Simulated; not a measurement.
Reactions of C₂H₈SSn (`CC[S][SnH3]`).

Computed with an electronic-structure code on PBE0-D4/def2-TZVP structures; ΔE is electronic, products minus reactants. CCSD(T)/CBS adds triple-zeta CCSD(T) − MP2 to the extrapolated MP2 energy (def2 sets, frozen cores). This one scheme is used for every species. Functionals use def2-TZVPP. def2 core potentials past Kr. For Ge, Sn outer-core shells are correlated without core-valence functions, which leaves a few kJ/mol of doubt a bond. Scalar relativity is left out up to krypton. Each species was taken in one conformer, which may not be the lowest.

```json
{"reaction": "`CC[S][SnH3]` + `NB(O)F` → `COB(N)F` + `C[S][SnH3]`", "B2PLYP (kJ/mol)": "47", "CCSD/CBS(def2) (kJ/mol)": "53", "r2SCAN-D4 (kJ/mol)": "50", "CCSD(T)/CBS(def2) (kJ/mol)": "55"}
{"reaction": "`CC[S][SnH3]` + H₂ → `[SnH4]` + `CCS`", "B2PLYP (kJ/mol)": "29", "CCSD/CBS(def2) (kJ/mol)": "37", "r2SCAN-D4 (kJ/mol)": "38", "CCSD(T)/CBS(def2) (kJ/mol)": "43"}
{"reaction": "`CC[S][SnH3]` + `BNC` → `BN(C)CC` + `[SH][SnH3]`", "B2PLYP (kJ/mol)": "9", "CCSD/CBS(def2) (kJ/mol)": "9", "r2SCAN-D4 (kJ/mol)": "9", "CCSD(T)/CBS(def2) (kJ/mol)": "10"}
{"reaction": "`CC[S][SnH3]` + `N=CS` → `N=C[S][SnH3]` + `CCS`", "B2PLYP (kJ/mol)": "-2", "CCSD/CBS(def2) (kJ/mol)": "1", "r2SCAN-D4 (kJ/mol)": "-2", "CCSD(T)/CBS(def2) (kJ/mol)": "0"}
{"reaction": "`CC[S][SnH3]` + `C#CN` → `C#C[NH][SnH3]` + `CCS`", "B2PLYP (kJ/mol)": "46", "CCSD/CBS(def2) (kJ/mol)": "50", "r2SCAN-D4 (kJ/mol)": "52", "CCSD(T)/CBS(def2) (kJ/mol)": "51"}
{"reaction": "`CC[S][SnH3]` + `[OH][GeH]([OH])[Cl]` → `C[O][GeH]([OH])[Cl]` + `C[S][SnH3]`", "B2PLYP (kJ/mol)": "56", "CCSD/CBS(def2) (kJ/mol)": "61", "r2SCAN-D4 (kJ/mol)": "58", "CCSD(T)/CBS(def2) (kJ/mol)": "63"}
{"reaction": "`CC[S][SnH3]` + `C[SiH2]N` → `C[SiH2][NH][SnH3]` + `CCS`", "B2PLYP (kJ/mol)": "51", "CCSD/CBS(def2) (kJ/mol)": "50", "r2SCAN-D4 (kJ/mol)": "55", "CCSD(T)/CBS(def2) (kJ/mol)": "50"}
{"reaction": "`CC[S][SnH3]` + `O=CO` → `O=C[O][SnH3]` + `CCS`", "B2PLYP (kJ/mol)": "6", "CCSD/CBS(def2) (kJ/mol)": "10", "r2SCAN-D4 (kJ/mol)": "9", "CCSD(T)/CBS(def2) (kJ/mol)": "10"}
{"reaction": "`CC[S][SnH3]` + `[OH][SnH3]` → `CC[O][SnH3]` + `[SH][SnH3]`", "B2PLYP (kJ/mol)": "26", "CCSD/CBS(def2) (kJ/mol)": "30", "r2SCAN-D4 (kJ/mol)": "28", "CCSD(T)/CBS(def2) (kJ/mol)": "33"}
```

Largest T1 diagnostic: 0.017, for `O=C[O][SnH3]`.

Wall times of runs on species here (2 to 15 atoms): PBE0-D4/def2-TZVPP single point (22 runs), 0.05 to 10 s each on 2 to 4 threads; r2SCAN-D4/def2-TZVPP single point (22 runs), 0.2 to 12 s each on 2 to 4 threads; PBE0-D4/def2-TZVP relaxation (22 runs), 0.15 to 71 s each on 2 to 4 threads, plus one NVIDIA H100 GPU for one of the runs; CCSD(T)/def2-TZVPP single point (22 runs), 0.1 s to 14 min each on 2 to 4 threads, plus one NVIDIA H100 GPU for 2 of the runs; PBE0-D4/def2-TZVP vibrational analysis (17 runs), 0.15 s to 17 min each on 2 to 4 threads. They ran on various AMD EPYC, Arm Neoverse and Intel Xeon processors (where recorded). Some hosts and some GPUs were shared, so the times are rough. The program was a development build.
